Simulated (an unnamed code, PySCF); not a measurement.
Energy difference 2 R1 → P1, each structure at its B3LYP-D3(BJ)/def2-TZVP stationary point, reached from a drawn start (curvature not checked).
P1, N2O2 (SMILES N#[O+].[N-]=O) (charge 0, multiplicity 1):
```xyz
4

N     -0.98962    -0.56253     0.00000
N      0.98962    -0.56253     0.00000
O     -1.20982     0.56253     0.00000
O      1.20982     0.56253     0.00000
```
R1: NO (SMILES [N]=O), charge 0, multiplicity 2.

P less R. No zero-point or thermal terms; singlets are restricted closed shells; open shells are unrestricted; no spin–orbit coupling. One arrangement of each flexible species, with no search for the lowest. No counterpoise correction.

The values were computed with the unnamed code (Gaussian orbitals); PySCF for the D3/D4 terms. All values are computed, each at the level named.

### Question
Give the reaction energy at the level PBE-D4/def2-TZVPPD.

### Answer
-0.50 eV

### Question
What reaction energy does revPBE/def2-TZVPPD give?

### Answer
-0.27 eV

### Question
Predict the reaction energy from B3LYP/def2-TZVPPD.

### Answer
0.12 eV

The unnamed code is an electronic-structure program.
